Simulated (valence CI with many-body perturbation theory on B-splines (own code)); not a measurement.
# Mt88+: magnetic and hyperfine properties of the levels

Calculated by configuration interaction combined with many-body perturbation theory (CI+MBPT): three valence electrons over a frozen Dirac-Fock core [Ar], a basis of 7 s, 7 p, 8 d, 6 f, 4 g, 1 h functions for each j, with the one-electron correlation potential Σ1, the two-electron term Σ2, the three-electron term Σ3, Breit, model QED; selected CI, second order for the rest, scaled by the run's own slope (own B-spline code, finite nucleus).

No measured spectrum was set against this ion. As an estimate, large intervals hold to a few tenths of a per cent, small ones and those within an open d or f shell to about a per cent. Excitations out of the core, of the other parity, are not computed and may begin above about 394 eV (a cautious bound); beyond it only levels of the ground parity were kept, without lifetimes. Only levels of the ground parity were solved; by the run's estimate the other parity begins above the list, which can be wrong where configurations are misplaced.

A/g_I is the dipole constant over the nuclear g factor μ/I (μ in nuclear magnetons, uniformly magnetised nucleus), B/Q the quadrupole constant per barn. Both hold the static response of the core; the bare values leave it out. Large factors of s and p1/2 electrons are usually good to 5 to 10 %; those of open d and f shells near neutrality can be off by tens of per cent, and small factors of p3/2, d and f electrons come from cancelling terms and can be off by a factor of two or in sign, in half-filled shells by more. B is blank for J = 1/2, where it vanishes, and for nearly pure S terms. Energies count from the lowest level.

Levels are named by their leading jj configuration (3d3/2^4 stands for four electrons in 3d with j = 3/2), which in mixed levels can hold well under half, so a name can repeat and another be missing. Letters in brackets count levels of one name in rising energy.

| Level | E (eV) | g | A/g_I (MHz) | A/g_I bare | B/Q (MHz/b) | B/Q bare |
| --- | --- | --- | --- | --- | --- | --- |
| (3d3/2^3) J=3/2 | 0.00 | 0.752 | 448000 | 448000 | -342000 | -343000 |
| (3d3/2^2 3d5/2) J=5/2 [a] | 436.32 | 1.044 | 245000 | 247000 | -192000 | -193000 |
| (3d3/2^2 3d5/2) J=3/2 | 446.05 | 1.124 | 194000 | 197000 | -33600 | -33400 |
| (3d3/2^2 3d5/2) J=9/2 | 448.11 | 0.998 | 284000 | 286000 | 336000 | 334000 |
| (3d3/2^2 3d5/2) J=7/2 | 451.36 | 1.006 | 275000 | 278000 | 149000 | 148000 |
| (3d3/2^2 3d5/2) J=1/2 | 454.61 | 1.731 | -235000 | -225000 |  |  |
| (3d3/2^2 3d5/2) J=5/2 [b] | 496.89 | 1.167 | 165000 | 169000 | 560000 | 558000 |

Cost: the run behind this took 12 s of wall time on one thread of Intel Xeon at 2.3 GHz. The host was shared, so the time is rough.
